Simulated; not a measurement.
Hg II, configuration [Xe] 4f14 5d10 6s1.

Calculated with a radial shooting solver on a logarithmic mesh with Libxc functionals: scalar-relativistic Kohn-Sham, revPBE, spin-polarised, spherical densities, point nucleus; open shells are filled with parallel spins first (spin-orbit coupling, left out, can overturn this in heavy ions).

Energy parts (Ry):
part                       energy
total                 -39245.4601
kinetic                44070.0208
electron-nucleus      -97733.0113
Hartree                15158.5236
exchange-correlation    -740.9932

Orbitals (lengths in bohr, moments of r in powers of bohr):
[
 {"orbital": "1s up", "occ.": "1", "eigenvalue (Ry)": "-6115.023", "<1/r>": "97.67"},
 {"orbital": "1s down", "occ.": "1", "eigenvalue (Ry)": "-6115.021", "<1/r>": "97.67"},
 {"orbital": "2s up", "occ.": "1", "eigenvalue (Ry)": "-1084.303", "<1/r>": "22.91"},
 {"orbital": "2s down", "occ.": "1", "eigenvalue (Ry)": "-1084.303", "<1/r>": "22.91"},
 {"orbital": "2p up", "occ.": "3", "eigenvalue (Ry)": "-934.8767", "<1/r>": "20.28"},
 {"orbital": "2p down", "occ.": "3", "eigenvalue (Ry)": "-934.8763", "<1/r>": "20.28"},
 {"orbital": "3s up", "occ.": "1", "eigenvalue (Ry)": "-257.8111", "<1/r>": "8.490"},
 {"orbital": "3s down", "occ.": "1", "eigenvalue (Ry)": "-257.8103", "<1/r>": "8.490"},
 {"orbital": "3p up", "occ.": "3", "eigenvalue (Ry)": "-214.6498", "<1/r>": "7.721"},
 {"orbital": "3p down", "occ.": "3", "eigenvalue (Ry)": "-214.6491", "<1/r>": "7.721"},
 {"orbital": "3d up", "occ.": "5", "eigenvalue (Ry)": "-169.3109", "<1/r>": "7.259"},
 {"orbital": "3d down", "occ.": "5", "eigenvalue (Ry)": "-169.3104", "<1/r>": "7.259"},
 {"orbital": "4s up", "occ.": "1", "eigenvalue (Ry)": "-57.20259", "<1/r>": "3.644"},
 {"orbital": "4s down", "occ.": "1", "eigenvalue (Ry)": "-57.20154", "<1/r>": "3.644"},
 {"orbital": "4p up", "occ.": "3", "eigenvalue (Ry)": "-43.05638", "<1/r>": "3.284"},
 {"orbital": "4p down", "occ.": "3", "eigenvalue (Ry)": "-43.05510", "<1/r>": "3.284"},
 {"orbital": "4d up", "occ.": "5", "eigenvalue (Ry)": "-26.28969", "<1/r>": "2.947"},
 {"orbital": "4d down", "occ.": "5", "eigenvalue (Ry)": "-26.28813", "<1/r>": "2.947"},
 {"orbital": "5s up", "occ.": "1", "eigenvalue (Ry)": "-9.34420", "<1/r>": "1.504"},
 {"orbital": "5s down", "occ.": "1", "eigenvalue (Ry)": "-9.34301", "<1/r>": "1.504"},
 {"orbital": "4f up", "occ.": "7", "eigenvalue (Ry)": "-7.70300", "<1/r>": "2.534"},
 {"orbital": "4f down", "occ.": "7", "eigenvalue (Ry)": "-7.70129", "<1/r>": "2.534"},
 {"orbital": "5p up", "occ.": "3", "eigenvalue (Ry)": "-5.55201", "<1/r>": "1.277"},
 {"orbital": "5p down", "occ.": "3", "eigenvalue (Ry)": "-5.54889", "<1/r>": "1.278"},
 {"orbital": "5d up", "occ.": "5", "eigenvalue (Ry)": "-1.39021", "<1/r>": "0.8923"},
 {"orbital": "5d down", "occ.": "5", "eigenvalue (Ry)": "-1.36565", "<1/r>": "0.9012"},
 {"orbital": "6s up", "occ.": "1", "eigenvalue (Ry)": "-1.10233", "<1/r>": "0.5061"},
 {"orbital": "6s down", "occ.": "0", "eigenvalue (Ry)": "-1.03724", "<1/r>": "0.5045"},
 {"orbital": "6p up", "occ.": "0", "eigenvalue (Ry)": "-0.56473", "<1/r>": "0.3616"},
 {"orbital": "6p down", "occ.": "0", "eigenvalue (Ry)": "-0.51073", "<1/r>": "0.3543"}
]

The highest occupied level is 6s up at -14.998 eV. For comparison, the ionisation energy in NIST's Atomic Spectra Database is 18.757 eV (measured). In exact Kohn-Sham theory the highest level is minus the ionisation energy, but local and semilocal functionals leave it too shallow, through self-interaction and a potential that decays too fast; potentials with the right tail come closer. The density falls to 0.001 e/bohr^3 at r = 3.89 bohr. Summed over all electrons, <r^2> = 50.29 bohr^2, which gives a Langevin (diamagnetic) susceptibility term of -39.8 x 10^-6 cm^3/mol.

Time and hardware: the calculation behind this took 0.34 s on one thread (processor not recorded).
